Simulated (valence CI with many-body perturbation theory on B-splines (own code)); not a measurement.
**Lr96+ in brief**

Level of theory: valence CI with perturbative core correlation (CI+MBPT): five valence electrons over a frozen Dirac-Fock core [He], a basis of 9 s, 9 p, 8 d, 6 f, 3 g, 1 h functions for each j, with the one-electron correlation potential Σ1, the two-electron term Σ2, the three-electron term Σ3, Breit, model QED; selected CI, second order for the rest, scaled by the run's own slope (own B-spline code, finite nucleus).

No measured spectrum was set against this ion. As an estimate, large intervals hold to a few tenths of a per cent, small ones and those within an open d or f shell to about a per cent. Among the levels kept, up to 1800 cm⁻¹ of a level comes from second order outside the variational space, and about a tenth of that is noise between levels of different J, which matters for small intervals.

Levels are named by their leading jj configuration (3d3/2^4 stands for four electrons in 3d with j = 3/2), which in mixed levels can hold well under half, so a name can repeat and another be missing.

Rates and lifetimes use the calculated energies. Strong lines usually hold to 10 to 20 %, long lifetimes can be off by a factor of two.

(1) What is the ground level?

(2) Among levels below 1859.5 Ry, which E1 lines absorb most strongly from the ground level?

(3) How well does LS coupling describe the low levels?

(4) Where does the other parity begin?

(5) What are the static dipole polarisabilities of the lowest levels?

Answers

(1) (2s^2 2p1/2^2 2p3/2) J=3/2, composition 50 % 2s2.2p3 2P° + 28 % 2s2.2p3 2D° + 23 % 2s2.2p3 4S°, g = 1.266.

(2) to (2s^2 2p1/2^2 3d5/2) J=5/2 at 0.06384 nm, f = 0.534; to (2s 2p1/2^2 2p3/2^2) J=3/2 at 0.1589 nm, f = 0.256; to (2s 2p1/2^2 2p3/2 3p1/2) J=5/2 at 0.05090 nm, f = 0.139.

(3) Among the lowest 20 levels the leading LS term, summed over configurations, holds 64 % on average. For single configurations the figures are 64 % in LS and 100 % in jj coupling. Terms mix most in the J = 3/2 level at 1383.9 Ry, where the leading one holds 36 %.

(4) At (2s 2p1/2^2 2p3/2^2) J=5/2, 560.4 Ry.

(5) (2s^2 2p1/2^2 2p3/2) J=3/2 8.64e-06 (tensor 1.2e-06) bohr³, of which the core gives 3.81e-08.

Cost: the calculation behind this took 39 s on one thread of Arm Neoverse N1. The host was shared with other jobs, which can slow a run.
